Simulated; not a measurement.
Reaction (ligand exchange at a Ge–C bond): `B[C](F)(Cl)[GeH3]` + `CCN` → `CC[NH][GeH3]` + `BC(F)Cl`

Program: an electronic-structure code. Geometries: PBE0-D4/def2-TZVP. ΔE: electronic, gas phase. CBS: MP2 limit from def2 TZ/QZ plus the TZ coupled-cluster correction, frozen cores. Functionals use def2-TZVPP. For Ge outer-core shells are correlated without core-valence functions, which leaves a few kJ/mol of doubt a bond. Scalar relativity is left out up to krypton. One conformer a species, not always the lowest. Close contacts that the SMILES don't draw, and that count in the energies: Cl···B 2.11 Å in `B[C](F)(Cl)[GeH3]`; Cl···B 2.15 Å in `BC(F)Cl`.

`B[C](F)(Cl)[GeH3]`:

Z-matrix (Å, degrees):
```
B
Cl 1 2.112
C 1 1.555 2 60.1
H 1 1.192 2 108.2 3 -112.3
H 1 1.192 2 106.5 3 113.7
F 3 1.347 1 118.5 2 -103.2
Ge 3 1.981 1 125.6 2 101.7
H 7 1.533 3 108.7 1 -150.2
H 7 1.535 3 106.7 1 90.4
H 7 1.530 3 107.6 1 -29.1
```

`CCN`:

```xyz
10

C     0.287    0.587   -0.851
C    -0.624   -0.134    0.131
N     0.042   -0.813    1.230
H    -0.285    1.072   -1.647
H     0.986   -0.112   -1.320
H     0.876    1.357   -0.345
H    -1.228   -0.875   -0.403
H    -1.336    0.578    0.562
H     0.591   -0.154    1.770
H     0.692   -1.505    0.873
```

`CC[NH][GeH3]`:

Cartesian coordinates in Å:
```
C -0.053 0.170 -2.007
C -0.461 -0.188 -0.592
N 0.485 0.336 0.377
Ge 0.336 -0.211 2.126
H -0.042 1.255 -2.146
H -0.752 -0.250 -2.735
H 0.948 -0.207 -2.224
H -0.481 -1.279 -0.487
H -1.494 0.155 -0.415
H 0.583 1.339 0.287
H 1.399 0.551 2.932
H 0.595 -1.727 2.148
H -1.064 0.055 2.735
```

`BC(F)Cl`:

Z-matrix (Å, degrees):
```
B
Cl 1 2.149
C 1 1.550 2 58.1
H 1 1.191 2 106.4 3 113.5
H 1 1.190 2 107.6 3 -112.4
F 3 1.337 1 121.2 2 -106.2
H 3 1.088 1 124.3 2 99.9
```

CCSD(T)/CBS gives -20.4 kJ/mol.

(1) Another level gave -24.4 kJ/mol. Which?
A. B2PLYP/def2-TZVPP
B. HF/def2-TZVPP
C. PBE/def2-TZVPP
D. PBE0/def2-TZVPP

Largest T1 diagnostic among the species: 0.013.

Answers

(1) A. B2PLYP -24.4, PBE -15.9, HF/def2-TZVPP -37.9, PBE0 -20.3 kJ/mol.

From PBE to PBE0 (25 % exact exchange), in def2-TZVPP and without D4, ΔE moves by −4.3 kJ/mol. In def2-TZVPP, CCSD(T) changes the Hartree–Fock value by +15.4 kJ/mol (the triples alone add +2.5 kJ/mol) and MP2 changes it by +13.7 kJ/mol.

CCSD(T)/CBS has its own doubt, a few kJ/mol and more with outer-core shells, so smaller differences from it don't rank the levels.

Wall-clock times of runs on species here (7 to 13 atoms): PBE0-D4/def2-TZVPP single point (4 runs), 1.2 to 4.8 s each on 2 to 4 threads; PBE0-D4/def2-TZVP relaxation (4 runs), 7.5 to 43 s each on 2 to 4 threads, plus one NVIDIA H100 GPU for one of the runs; CCSD(T)/def2-TZVPP single point (4 runs), 6 s to 4.5 min each on 2 to 4 threads, plus one NVIDIA H100 GPU for one of the runs; PBE0-D4/def2-TZVP vibrational analysis (3 runs), 47 to 77 s each on 2 threads, plus one NVIDIA H100 GPU for one of the runs. They ran on various AMD EPYC and Arm Neoverse processors (where recorded). Some hosts and some GPUs were shared, so the times are rough. The program was a development build.
